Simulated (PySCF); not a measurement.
Input for PySCF:
```python
from pyscf import gto, scf, mp

mol = gto.Mole()
mol.atom = '''
    C    -1.025550    0.511417    0.049250
    Cl    0.466701   -0.163191   -0.013230
    H    -1.780622   -0.294258   -0.070584
'''
mol.basis = '6-31+g*'
mol.charge = 0
mol.spin = 0
mol.verbose = 5
mol.build()

mf = scf.RHF(mol)
mf.kernel()

pt = mp.MP2(mf, frozen=6)
pt.kernel()
print('E(MP2) = %.10f' % pt.e_tot)
```

Q: What does this run give for the SCF-reference Mulliken (on the basis functions themselves) charges in atom order, MP2 correlation energy, SCF-reference dipole moment, nuclear repulsion energy, total energy?

A: 
```yaml
SCF-reference Mulliken (on the basis functions themselves) charges in atom order: C1 -0.27, Cl2 0.09, H3 0.18
MP2 correlation energy: -0.2348 Eh
SCF-reference dipole moment: 1.87 D
nuclear_repulsion_energy: 39.7890 Eh
total_energy: -498.0310 Eh
```
